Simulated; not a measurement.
Program: an electronic-structure code.

The input (input.yaml):

```yaml
crystal:
  periodic: [false, false, false]
  atoms:
    - { symbol: "N", position_ang: [-0.521176, 0.975987, -0.015239] }
    - { symbol: B, position_ang: [0.063334, -0.288887, -0.079797] }
    - { symbol: O, position_ang: [1.096868, -0.619339, 0.733768] }
    - { symbol: Cl, position_ang: [-0.562395, -1.478233, -1.254651] }
    - { symbol: H, position_ang: [-1.298106, 1.258058, -0.611614] }
    - { symbol: H, position_ang: [-0.187475, 1.6818, 0.643783] }
    - { symbol: H, position_ang: [1.40895, -1.529396, 0.58374] }
basis:
  gaussian: { orbitals: def2-SVP }
hamiltonian:
  xc: lda
neb:
  order_check: false
  images: 2
  f_tol: 0.05
  max_iterations: 8
  initial_path: idpp
  climbing: false
  final_atoms:
    - { symbol: "N", position_ang: [-0.4247224, 0.83994174, 0.00917231] }
    - { symbol: B, position_ang: [0.00302891, -0.47436725, -0.22888993] }
    - { symbol: O, position_ang: [1.01412866, -1.1040164, 0.41883936] }
    - { symbol: Cl, position_ang: [-0.83178317, -1.41542979, -1.47765962] }
    - { symbol: H, position_ang: [-1.19650978, 1.2455548, -0.52189754] }
    - { symbol: H, position_ang: [-0.01463581, 1.46725161, 0.70300598] }
    - { symbol: H, position_ang: [1.4504936, -0.55894471, 1.09741944] }
  relax_end_points: true
```

Launched with:

```bash
$ dft run input.yaml --threads 1 --pin off --max-ram 2048MiB --backend cpu --events-out ev --progress --plain --runs-dir out
```

Task: What happens when this is run?

Result: The program refused the input.

```
Error: invalid value for `basis.gaussian`: such a run doesn't read neb.relax_end_points; remove what it names
```

Run time: the LDA/def2-SVP path search behind this (7 atoms in its input) lasted 0.03 s of wall time on one thread of Arm Neoverse V1. The host was shared with other jobs. The program was a development build.
